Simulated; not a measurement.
Reactions of `CC(F)[SiH2][SiH3]`.

Isolated molecules relaxed with PBE0-D4/def2-TZVP; ΔE leaves out vibrations. CCSD(T)/CBS is the MP2 limit (def2-TZVPP, def2-QZVPP) plus CCSD(T) − MP2 in def2-TZVPP, frozen cores. This one scheme is used for every species. Functionals use def2-TZVPP. B3LYP here is the variant with VWN-RPA as its local correlation; programs differ in this. Each species was taken in one conformer, which may not be the lowest.

```csv
reaction,B2PLYP (kJ/mol),B3LYP-D4 (kJ/mol),PBE0-D4 (kJ/mol),CCSD(T)/CBS(def2) (kJ/mol)
`CC(F)[SiH2][SiH3]` + `CC(C)=N` → `CC(C)=N[SiH3]` + `CC(F)[SiH3]`,-28,-27,-13,-24
`CC(F)[SiH2][SiH3]` + `O[SiH2]N[SiH3]` → `O[SiH]([SiH3])N[SiH3]` + `CC(F)[SiH3]`,13,9,9,11
`CC(F)[SiH2][SiH3]` + `N=CO` → `CC(F)OC=N` + `[SiH3][SiH3]`,15,19,20,19
`CC(F)[SiH2][SiH3]` + `[NH2][AlH][OH]` → `[NH2][AlH][O][SiH2][SiH3]` + `CCF`,-133,-132,-122,-128
`CC(F)[SiH2][SiH3]` + `NC(O)O` → `NC(O)O[SiH3]` + `CC(F)[SiH3]`,-85,-80,-62,-79
`CC(F)[SiH2][SiH3]` + `BN` → `BNC(C)F` + `[SiH3][SiH3]`,4,7,6,6
`CC(F)[SiH2][SiH3]` + `O[SiH2]S` → `O[SiH2]S[SiH2][SiH3]` + `CCF`,-82,-84,-88,-86
`CC(F)[SiH2][SiH3]` + `BF` → `FB[SiH2][SiH3]` + `CCF`,-6,-4,-12,-3
`CC(F)[SiH2][SiH3]` + `COB(C)O` → `COB(C)OC` + `FC[SiH2][SiH3]`,64,62,68,69
`CC(F)[SiH2][SiH3]` + `O[SiH](O)S` → `O[SiH](O)S[SiH3]` + `CC(F)[SiH3]`,-61,-59,-55,-62
```

Largest T1 diagnostic: 0.015, for `FB[SiH2][SiH3]`.

Wall-clock times of runs on species here (4 to 15 atoms): PBE0-D4/def2-TZVPP single point (25 runs), 0.3 to 7 s each on 2 to 4 threads, plus one NVIDIA H100 GPU for 2 of the runs; PBE0-D4/def2-TZVP vibrational analysis (15 runs), 2.1 s to 4.8 min each on 2 to 4 threads. They ran on various AMD EPYC, Arm Neoverse and Intel Xeon processors (where recorded). Some hosts and some GPUs were shared with other jobs. The program was a development build.
